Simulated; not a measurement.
Species: Cf+. Configuration: [Rn] 5f10 7s1. Calculated with a radial shooting solver on a logarithmic mesh with Libxc functionals: scalar-relativistic Kohn-Sham, r2SCAN, spin-unpolarised, spherical densities, finite nucleus; meta-GGA in the generalised Kohn-Sham scheme; Fermi nuclear charge, rms radius 5.84 fm (estimated from 0.836 A^(1/3) + 0.57 fm).

Radial electron density D(r) = 4 pi r^2 rho(r):

| r (bohr) | D(r) (e/bohr) |
|---|---|
| 0.001558 | 51.70 |
| 0.001828 | 61.30 |
| 0.002146 | 71.98 |
| 0.002518 | 83.57 |
| 0.002955 | 95.76 |
| 0.003468 | 108.1 |
| 0.004069 | 119.9 |
| 0.004775 | 130.3 |
| 0.005604 | 138.5 |
| 0.006524 | 143.3 |
| 0.007656 | 144.8 |
| 0.008984 | 142.5 |
| 0.01054 | 137.3 |
| 0.01237 | 131.0 |
| 0.01452 | 126.5 |
| 0.01704 | 126.9 |
| 0.01999 | 134.9 |
| 0.02346 | 150.4 |
| 0.02754 | 170.4 |
| 0.03231 | 188.3 |
| 0.03762 | 196.4 |
| 0.04415 | 191.4 |
| 0.0518 | 175.6 |
| 0.06079 | 159.7 |
| 0.07134 | 156.1 |
| 0.08372 | 169.0 |
| 0.09825 | 186.9 |
| 0.1153 | 189.9 |
| 0.1353 | 168.8 |
| 0.1588 | 137.4 |
| 0.1848 | 121.4 |
| 0.2169 | 128.5 |
| 0.2545 | 141.4 |
| 0.2987 | 133.8 |
| 0.3505 | 102.4 |
| 0.4114 | 68.83 |
| 0.4827 | 51.61 |
| 0.5665 | 48.61 |
| 0.6648 | 46.53 |
| 0.7801 | 39.00 |
| 0.9155 | 29.33 |
| 1.066 | 21.99 |
| 1.251 | 16.61 |
| 1.468 | 12.28 |
| 1.722 | 8.276 |
| 2.021 | 4.918 |
| 2.372 | 2.609 |
| 2.784 | 1.322 |
| 3.267 | 0.7097 |
| 3.833 | 0.4146 |
| 4.498 | 0.2370 |
| 5.237 | 0.1206 |
| 6.146 | 0.04664 |
| 7.212 | 0.01333 |
| 8.463 | 0.002697 |
| 9.932 | 0.0003705 |

D(r) has 4 maxima, at r = 0.00753, 0.0385, 0.109, 0.265 bohr, and minima at 0.0156, 0.0680, 0.189 bohr, inside which lie 1.82, 10.73, 30.16 electrons.

Time and hardware: the run behind this took 0.19 s on one thread (processor not recorded).
